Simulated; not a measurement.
Calculated with an electronic-structure code (gas phase, PBE0-D4/def2-TZVP geometries, no zero-point term in ΔE). CCSD(T)/CBS adds triple-zeta CCSD(T) − MP2 to the extrapolated MP2 energy (def2 sets, frozen cores). This one scheme is used for every species. DFT in def2-TZVPP. One conformer a species, not always the lowest.

`C=CC(=C)Cl` + `F[SiH](F)Cl` → `C=C[Si](F)(F)Cl` + `C=CCl`  (formal exchange of groups at a C–C bond)

Question: Is it downhill or uphill in electronic energy at CCSD(T)/CBS, and by how much? (Estimate.)

Answer: The calculation gave: Downhill: ΔE = -3.3 kcal/mol.

Question: What do these levels give: PBE-D4, r2SCAN-D4, r2SCAN, SCS-MP2/def2-TZVPP, CCSD(T)/def2-TZVPP, SCS-MP2/def2-QZVPP? (Estimate.)

Answer: Computed: PBE-D4 -2.4, r2SCAN-D4 -2.7, r2SCAN -2.7, SCS-MP2/def2-TZVPP -2.6, CCSD(T)/def2-TZVPP -3.4, SCS-MP2/def2-QZVPP -2.6 kcal/mol.

Largest T1 diagnostic among the species: 0.011.

In def2-TZVPP, CCSD(T) changes the Hartree–Fock value by +1.8 kcal/mol (the triples alone add +0.7 kcal/mol) and MP2 changes it by +3.2 kcal/mol.

Wall-clock times of runs on species here (5 to 10 atoms): PBE-D4/def2-TZVPP single point (4 runs), 0.55 to 2.9 s each; CCSD(T)/def2-TZVPP single point (4 runs), 4.2 s to 3 min each. They ran on 2 to 4 threads of Arm Neoverse V1 or Intel Xeon Platinum 8488C (where recorded). Some hosts were shared with other jobs. The program was a development build.
